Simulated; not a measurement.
C2H5AlSi, SMILES `C#C[SiH2][AlH2]`. Total charge 0; spin multiplicity 1.

```xyz
9

C    -1.073   -1.169   -1.862
C    -0.518   -1.044   -0.796
Si    0.326   -0.690    0.792
Al    0.547    1.755    0.701
H    -1.562   -1.301   -2.799
H     1.612   -1.440    0.811
H    -0.527   -1.207    1.896
H    -0.621    2.681    1.247
H     1.816    2.414    0.010
```

Question: List the harmonic frequencies (cm⁻¹, unscaled) at PBE0-D4/def2-TZVP. (Estimate.)

Answer: Computed: 55, 66, 232, 290, 310, 399, 514, 557, 626, 703, 716, 729, 732, 794, 929, 1913, 1926, 2143, 2207, 2212, 3464.

Question: Is this a minimum?

Answer: Yes, all 21 modes are real.

Question: Give the ideal-gas thermochemistry at 298.15 K and 1 bar (rigid rotor, harmonic oscillator; point group Cs, symmetry number 1).

Answer: Zero-point energy 128.7 kJ/mol; H(298) − E = 150.1 kJ/mol; entropy 349.4 J/(mol·K), of which translation 164.1, rotation 111.6, vibration 73.7; G(298) − E = 46.0 kJ/mol. Modes under 100 cm⁻¹ are hindered rotations or soft bends, so the harmonic entropy is rough.

Question: And at 400, 500, 600, 800 and 1000 K?

Answer: 
```
T (K)  H − E (kJ/mol)  S (J/mol/K)  G − E (kJ/mol)
  400           162.2        384.1             8.6
  500           175.5        413.7           -31.3
  600           189.9        439.8           -74.0
  800           221.1        484.6          -166.6
 1000           254.8        522.2          -267.4
```

Question: Rotational constants (cm⁻¹)?

Answer: 0.2485, 0.07932, 0.06315.

Wall times of runs on this molecule (9 atoms): PBE0-D4/def2-TZVP relaxation, 2.5 min; PBE0-D4/def2-TZVP vibrational analysis, 4.1 min. They ran on 2 threads of Arm Neoverse N1. The hosts were shared with other jobs. The program was a development build.
